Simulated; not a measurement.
Results of a calculation; reference values are marked as such.
Question: These are the eigenvalues of the occupied orbitals of an atom or ion with whole-number occupations (eV). Level of theory: Dirac Kohn-Sham, B86b exchange with PBE correlation, spin-unpolarised, spherical densities, point nucleus (a radial shooting solver on a logarithmic mesh with Libxc functionals).

orbital  eigenvalue
1s1/2     -135601.5
2s1/2     -26062.69
2p1/2     -25171.66
2p3/2     -19898.01
3s1/2     -6813.753
3p1/2     -6411.430
3p3/2     -5175.927
3d3/2     -4560.626
3d5/2     -4320.094
4s1/2     -1900.865
4p1/2     -1716.795
4p3/2     -1384.212
4d3/2     -1098.191
4d5/2     -1038.589
4f5/2     -662.0937
4f7/2     -645.7355
5s1/2     -538.3403
5p1/2     -463.3469
5p3/2     -377.4598
5d3/2     -267.7757
5d5/2     -254.5863
6s1/2     -174.4197
6p1/2     -148.6058
5f5/2     -130.8235
6p3/2     -128.7625
5f7/2     -128.4768
6f5/2      -57.7670
6f7/2      -57.3162

Which element is it, and in what charge state? The configuration may be excited. Open shells, if any, are shared by 2j + 1.

Answer: Z = 98, californium, charge +8: Cf8+ in [Hg] 5f4 6p5 6f1. The list shows which subshells hold electrons but not how many an open one holds; the 1s level, -4983.3 hartree, gives Z - s = 99.8 by -(Z - s)^2/2, which with screening and relativity narrows Z to a few neighbours, and the depths of the outer levels then fix element, charge and occupations together.

Cost: the calculation behind this took 0.3 s (wall time) on one thread (processor not recorded).
